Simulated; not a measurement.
Reactions of ClH$_{7}$N$_{2}$Si$_{2}$ (`N[SiH2][SiH](N)Cl`).

Isolated molecules relaxed with PBE0-D4/def2-TZVP; ΔE leaves out vibrations. CBS: MP2 limit from def2 TZ/QZ plus the TZ coupled-cluster correction, frozen cores. This one scheme is used for every species. Functionals use def2-TZVPP. For Br outer-core shells are correlated without core-valence functions, which leaves a few kJ/mol of doubt a bond. Scalar relativity is left out up to krypton. Each species was taken in one conformer, which may not be the lowest.

| reaction | CCSD(T)/CBS(def2) (kJ/mol) |
| --- | --- |
| `N[SiH2][SiH](N)Cl` + `F[SiH3]` → `N[SiH](F)Cl` + `N[SiH2][SiH3]` | ? |
| `N[SiH2][SiH](N)Cl` + `N[SiH2]N` → `N[SiH2]N[SiH](N)Cl` + `N[SiH3]` | -88 |
| `N[SiH2][SiH](N)Cl` + CH₄ → `C[SiH2][SiH](N)Cl` + NH₃ | 47 |
| `N[SiH2][SiH](N)Cl` + H₂O → `N[SiH2][SiH](N)O` + HCl | 13 |
| `N[SiH2][SiH](N)Cl` + HBr → `N[SiH](Cl)Br` + `N[SiH3]` | -102 |
| `N[SiH2][SiH](N)Cl` + CH₃SH → `CS[SiH](N)Cl` + `N[SiH3]` | -70 |
| `N[SiH2][SiH](N)Cl` + H–F → `N[SiH2][SiH](N)F` + HCl | ? |
| `N[SiH2][SiH](N)Cl` + `N=CF` → `N=C(F)[SiH](N)Cl` + `N[SiH3]` | -6 |

(1) Fill in the missing values. (An estimate is asked.)

Largest T1 diagnostic: 0.013, for `N=CF`.

## Answers

(1) Computed: `N[SiH2][SiH](N)Cl` + `F[SiH3]` → `N[SiH](F)Cl` + `N[SiH2][SiH3]`: -24.2 kJ/mol; `N[SiH2][SiH](N)Cl` + H–F → `N[SiH2][SiH](N)F` + HCl: -32.9 kJ/mol.

Wall-clock times of runs on species here: PBE0-D4/def2-TZVP relaxation (21 runs), 0.65 to 86 s each. They ran on 2 to 4 threads of various AMD EPYC, Arm Neoverse and Intel Xeon processors (where recorded), plus one NVIDIA H100 GPU for one of the runs. Some shared hosts and GPUs; development build.
